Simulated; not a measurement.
Spin states of [Ge3H7]+, started from a rough xTB geometry. Each multiplicity (1, 3) was relaxed separately from this start (or a copy with other small noise):

```xyz
10

Ge     2.3780     0.3273     0.2146
Ge     0.0231    -0.3090    -0.3255
Ge    -2.4217    -0.0569     0.2113
H      3.1209    -1.0067     0.4546
H      2.3325     1.2348     1.3461
H      2.9070     0.9914    -1.0411
H      0.1259    -1.2238    -1.6612
H     -3.0181    -1.3697     0.1104
H     -2.9385     0.8485    -0.8789
H     -2.5090     0.5641     1.5696
```

Charge 1. Energies are electronic, without zero-point terms. Only these multiplicities were tried. The multiplicity alone is fixed; the spatial state is the one that the search reached.

Q: Which multiplicity is lowest with PBE0/def2-TZVP (unrestricted), and by how much?

A: Singlet < triplet. The singlet lies lowest; the triplet follows 36.6 kcal/mol above it.

| state | ΔE (kcal/mol) | <S²> | point group | bonding | Hessian |
|---|---|---|---|---|---|
| singlet | 0.0 | 0.00 | C1 | same bonds | very flat minimum (lowest mode 14 cm⁻¹; its symmetry is not resolved) |
| triplet | 36.6 | 2.01 | C1 | same bonds | minimum |

- singlet: Distances (Å): Ge1–Ge2 2.459, Ge1–H4 1.530, Ge1–H5 1.524, Ge1–H6 1.529, Ge2–Ge3 2.459, Ge2–H7 1.545, Ge3–H8 1.528, Ge3–H9 1.532 (the first ones only); angles (°): Ge2–Ge1–H4 102.6, Ge2–Ge1–H5 107.1, Ge2–Ge1–H6 103.2, H4–Ge1–H5 114.5, H4–Ge1–H6 113.0, H5–Ge1–H6 114.7, Ge1–Ge2–Ge3 132.6, Ge1–Ge2–H7 113.6 (the first ones only).
- triplet: Distances (Å): Ge1–Ge2 2.595, Ge1–H4 1.527, Ge1–H5 1.524, Ge1–H6 1.532, Ge2–Ge3 2.590, Ge2–H7 1.548, Ge3–H8 1.532, Ge3–H9 1.524 (the first ones only); angles (°): Ge2–Ge1–H4 104.2, Ge2–Ge1–H5 105.4, Ge2–Ge1–H6 95.5, H4–Ge1–H5 116.0, H4–Ge1–H6 116.1, H5–Ge1–H6 115.7, Ge1–Ge2–Ge3 88.6, Ge1–Ge2–H7 112.4 (the first ones only).
